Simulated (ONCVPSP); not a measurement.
**Th (Z = 90) ONCV: all-electron and pseudo phase curves**

- Element: thorium (Th)
- Generator: ONCVPSP 4.0.1
- Type: optimised norm-conserving Vanderbilt (ONCV)
- Functional: PBEsol
- Relativity: scalar-relativistic
- Frozen core: [Xe] 4f14
- Valence charge: 22
- Reference configuration: 5d10 6s2 6p6 6d2 7s1.5 7p0.5
- Partial waves: 6s+7s: rc 2.55 bohr, ncon 4, nbas 7, qcut 5 1/bohr, 3 projectors, debl 1.1 Ha; 6p+7p: rc 3.35 bohr, ncon 4, nbas 8, qcut 3.9 1/bohr, 2 projectors; 5d+6d: rc 1.55 bohr, ncon 4, nbas 9, qcut 10.3 1/bohr, 3 projectors, debl 2.9 Ha; f scattering state at 0.02 Ha: rc 2.70 bohr, ncon 3, nbas 7, qcut 4.1 1/bohr, 2 projectors, debl 3.3 Ha
- Local potential: polynomial inside 1.30 bohr (lpopt 5, dvloc0 4 Ha)
- Core correction: none

In the f channel the program set the typed energies aside and used -0.166, 3.134 Ha.

The phase is arctan(r·R′/R) of the radial function R(r), unwrapped; energies in Ha, scanned from -5 to 5 Ha. A pole is an energy at which the radial function vanishes at the test radius. The pseudo phase is shifted by a multiple of π to meet the all-electron one at the reference energy, and phase errors are pseudo minus all-electron; the curves can meet again beyond the range given. Levels narrower than the energy grid can be missing from the lists of poles. Where the grid stepped over a known ghost or core level, its pole and its step of π were put in at the level’s energy.

| channel | radius (bohr) | reference energy (Ha) | poles, all-electron | poles, pseudo | unbroken range about the reference energy with phases within 0.05 rad | phase error 1 Ha above the reference energy (rad) |
| --- | --- | --- | --- | --- | --- | --- |
| s | 2.59 | -0.18 | -1.57, 2.55 | -1.57, -0.46, 2.55 | above -0.5 | +0.000 |
| p | 3.39 | -0.06 | -0.82, 1.41, 4.74 | -0.82, 0.77, 1.48, 4.63 | below 0.7 | -3.112 |
| d | 1.58 | -0.13 | -2.95 | -2.95 | the whole range | +0.000 |
| f | 2.73 | -0.17 | -0.04, 2.52 | -0.04, 1.59, 2.72 | below 0.3 | -0.886 |

Note: ghosts flagged at negative energy: s at -12.5 eV (a further GHOST(-) flag falls on a real empty level of the atom); GHOST(+) flagged for p at 21.7 eV. A true bound ghost makes a file unfit for plane-wave use.

Phases in the p channel:

```json
{"E (Ha)": "-4.96", "all-electron": "1.463", "pseudo": "1.463"}
{"E (Ha)": "-4.72", "all-electron": "1.460", "pseudo": "1.460"}
{"E (Ha)": "-4.48", "all-electron": "1.456", "pseudo": "1.456"}
{"E (Ha)": "-4.24", "all-electron": "1.452", "pseudo": "1.452"}
{"E (Ha)": "-4.00", "all-electron": "1.448", "pseudo": "1.448"}
{"E (Ha)": "-3.76", "all-electron": "1.443", "pseudo": "1.443"}
{"E (Ha)": "-3.52", "all-electron": "1.438", "pseudo": "1.438"}
{"E (Ha)": "-3.28", "all-electron": "1.432", "pseudo": "1.432"}
{"E (Ha)": "-3.04", "all-electron": "1.425", "pseudo": "1.424"}
{"E (Ha)": "-2.80", "all-electron": "1.416", "pseudo": "1.416"}
{"E (Ha)": "-2.56", "all-electron": "1.406", "pseudo": "1.406"}
{"E (Ha)": "-2.32", "all-electron": "1.394", "pseudo": "1.394"}
{"E (Ha)": "-2.08", "all-electron": "1.378", "pseudo": "1.378"}
{"E (Ha)": "-1.84", "all-electron": "1.358", "pseudo": "1.358"}
{"E (Ha)": "-1.60", "all-electron": "1.328", "pseudo": "1.327"}
{"E (Ha)": "-1.36", "all-electron": "1.275", "pseudo": "1.275"}
{"E (Ha)": "-1.12", "all-electron": "1.118", "pseudo": "1.118"}
{"E (Ha)": "-0.88", "all-electron": "-1.379", "pseudo": "-1.379"}
{"E (Ha)": "-0.64", "all-electron": "-1.772", "pseudo": "-1.772"}
{"E (Ha)": "-0.40", "all-electron": "-1.919", "pseudo": "-1.919"}
{"E (Ha)": "-0.16", "all-electron": "-2.158", "pseudo": "-2.158"}
{"E (Ha)": "0.08", "all-electron": "-2.869", "pseudo": "-2.870"}
{"E (Ha)": "0.32", "all-electron": "-4.000", "pseudo": "-4.006"}
{"E (Ha)": "0.56", "all-electron": "-4.399", "pseudo": "-4.410"}
{"E (Ha)": "0.80", "all-electron": "-4.550", "pseudo": "-5.052"}
{"E (Ha)": "1.04", "all-electron": "-4.631", "pseudo": "-7.754"}
{"E (Ha)": "1.28", "all-electron": "-4.687", "pseudo": "-7.816"}
{"E (Ha)": "1.52", "all-electron": "-4.732", "pseudo": "-7.861"}
{"E (Ha)": "1.76", "all-electron": "-4.775", "pseudo": "-7.903"}
{"E (Ha)": "2.00", "all-electron": "-4.827", "pseudo": "-7.950"}
{"E (Ha)": "2.24", "all-electron": "-4.904", "pseudo": "-8.015"}
{"E (Ha)": "2.48", "all-electron": "-5.063", "pseudo": "-8.134"}
{"E (Ha)": "2.72", "all-electron": "-5.670", "pseudo": "-8.508"}
{"E (Ha)": "2.96", "all-electron": "-7.175", "pseudo": "-10.052"}
{"E (Ha)": "3.20", "all-electron": "-7.560", "pseudo": "-10.659"}
{"E (Ha)": "3.44", "all-electron": "-7.681", "pseudo": "-10.810"}
{"E (Ha)": "3.68", "all-electron": "-7.741", "pseudo": "-10.880"}
{"E (Ha)": "3.92", "all-electron": "-7.778", "pseudo": "-10.921"}
{"E (Ha)": "4.16", "all-electron": "-7.806", "pseudo": "-10.951"}
{"E (Ha)": "4.40", "all-electron": "-7.827", "pseudo": "-10.975"}
{"E (Ha)": "4.64", "all-electron": "-7.846", "pseudo": "-10.996"}
{"E (Ha)": "4.88", "all-electron": "-7.864", "pseudo": "-11.017"}
```

Timing: the ONCVPSP run behind this needed 7.6 s (wall time) on one thread (processor not recorded).
